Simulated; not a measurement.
A set of 12 reactions (group exchange), with CCSD(T)/CBS values in kJ/mol:

```
                                                                       reaction      ΔE
                                 `O=C[SeH]` + `[SiH3]CS` → `O=C[SiH2]CS` + H₂Se    11.1
             `[OH][GeH]([OH])[Cl]` + `FCCCl` → `[OH][GeH]([Cl])[CH2]Cl` + `OCF`    79.1
`F[SiH2]C1C[SiH2]1` + `[CH3][SnH2][F]` → `F[SiH2][CH2][SnH2][F]` + `C1C[SiH2]1`     8.9
                    `[SiH3][SiH2][SiH3]` + `C=C=C` → `C=C=C[SiH2][SiH3]` + SiH₄    -3.9
                 `O[SiH2]/N=C/F` + `C=[N][SbH2]` → `C=[N][SbH][SiH2]O` + `N=CF`    42.1
                  `B[SiH](N)[SiH2]F` + `C=CCCl` → `B[SiH](N)Cl` + `C=CC[SiH2]F`  -181.6
                            `[BH2][GaH][O]CC` + CH₄ → `[BH2][GaH][CH3]` + `CCO`    86.2
                                      `FBO[SiH3]` + `C=O` → `O=CBO[SiH3]` + H–F   149.5
           `[SH][SnH2][SH]` + `C[SiH2]C(N)=O` → `C[SiH2][SnH2][SH]` + `NC(=O)S`    48.1
                  `N[Si]1(F)CO1` + `COC(O)(F)F` → `CO[Si]1(F)CO1` + `NC(O)(F)F`   -18.5
                            `C=C/N=C\[SeH]` + `C=CCC` → `C=CCCC=C` + `N=C[SeH]`     2.3
                                `NCBO` + `COC(F)[SeH]` → `NCB(O)[SeH]` + `COCF`   -97.2
```

Calculated with an electronic-structure code (gas phase, PBE0-D4/def2-TZVP geometries, no zero-point term in ΔE). CCSD(T)/CBS is the MP2 limit (def2-TZVPP, def2-QZVPP) plus CCSD(T) − MP2 in def2-TZVPP, frozen cores. This one scheme is used for every species. Double bonds are as drawn, so ΔE can hold a change between cis and trans. Functionals use def2-TZVPP. B3LYP here is the variant with VWN-RPA as its local correlation; programs differ in this. Elements past krypton have def2 core potentials. For Ga, Ge, Sb, Se, Sn outer-core shells are correlated without core-valence functions, which leaves a few kJ/mol of doubt a bond. Scalar relativity is left out up to krypton. Each species was taken in one conformer, which may not be the lowest. Close contacts that the SMILES don't draw, and that count in the energies: Cl···B 2.18 Å in `B[SiH](N)Cl`.

Task: Give the mean, mean absolute and largest difference (level minus CCSD(T)/CBS, kJ/mol) for: PBE0-D4, B3LYP-D4, ωB97M-V, B2PLYP, r2SCAN, PBE0, B3LYP, MP2/def2-TZVPP, SCS-MP2/def2-TZVPP, CCSD/def2-TZVPP, CCSD(T)/def2-TZVPP, MP2/def2-QZVPP, SCS-MP2/def2-QZVPP, MP2/CBS(def2). (An estimate is asked.)

Result: Computed: 
```json
{"level": "PBE0-D4", "mean": "-0.3", "mean absolute": "4.9", "largest": "-10.4"}
{"level": "B3LYP-D4", "mean": "2.6", "mean absolute": "4.5", "largest": "8.5"}
{"level": "ωB97M-V", "mean": "-0.1", "mean absolute": "3.6", "largest": "-12.0"}
{"level": "B2PLYP", "mean": "3.5", "mean absolute": "4.4", "largest": "13.7"}
{"level": "r2SCAN", "mean": "2.7", "mean absolute": "5.6", "largest": "16.1"}
{"level": "PBE0", "mean": "0.8", "mean absolute": "5.1", "largest": "10.7"}
{"level": "B3LYP", "mean": "4.6", "mean absolute": "5.5", "largest": "17.9"}
{"level": "MP2/def2-TZVPP", "mean": "-0.1", "mean absolute": "5.2", "largest": "-16.7"}
{"level": "SCS-MP2/def2-TZVPP", "mean": "1.8", "mean absolute": "4.5", "largest": "11.0"}
{"level": "CCSD/def2-TZVPP", "mean": "1.4", "mean absolute": "2.8", "largest": "9.2"}
{"level": "CCSD(T)/def2-TZVPP", "mean": "0.9", "mean absolute": "1.7", "largest": "5.4"}
{"level": "MP2/def2-QZVPP", "mean": "-0.5", "mean absolute": "4.6", "largest": "-17.1"}
{"level": "SCS-MP2/def2-QZVPP", "mean": "1.5", "mean absolute": "4.1", "largest": "-9.7"}
{"level": "MP2/CBS(def2)", "mean": "-1.1", "mean absolute": "4.0", "largest": "-17.5"}
```

The largest T1 diagnostic in the set is 0.015, for `NC(=O)S` (customary mark 0.02).

CCSD(T)/CBS is a level of theory with its own doubt, and the functionals carry their triple-zeta basis error, so these figures describe this set and don't rank the functionals.

Wall times of runs on species here (2 to 16 atoms): PBE0-D4/def2-TZVPP single point (48 runs), 0.15 to 6 s each on 2 to 4 threads, plus one NVIDIA H100 GPU for 2 of the runs; B97M-V/def2-TZVPP single point (34 runs), 0.45 to 12 s each on 2 to 4 threads, plus one NVIDIA H100 GPU for one of the runs; CCSD(T)/def2-QZVPP single point (11 runs), 0.75 s to 5.7 min each on 2 to 4 threads, plus one NVIDIA H100 GPU for 4 of the runs; MP2/def2-QZVPP single point (37 runs), 2.4 to 35 s each on 2 to 4 threads, plus one NVIDIA H100 GPU for 4 of the runs; PBE0-D4/def2-TZVP relaxation (48 runs), 0.76 s to 2.6 min each on 2 to 4 threads, plus one NVIDIA H100 GPU for 4 of the runs; PBE0-D4/def2-TZVP vibrational analysis (34 runs), 1.2 s to 3.2 min each on 2 to 4 threads, plus one NVIDIA H100 GPU for 2 of the runs. They ran on various AMD EPYC, Arm Neoverse and Intel Xeon processors (where recorded). Some hosts and some GPUs were shared, and the program was a development build.
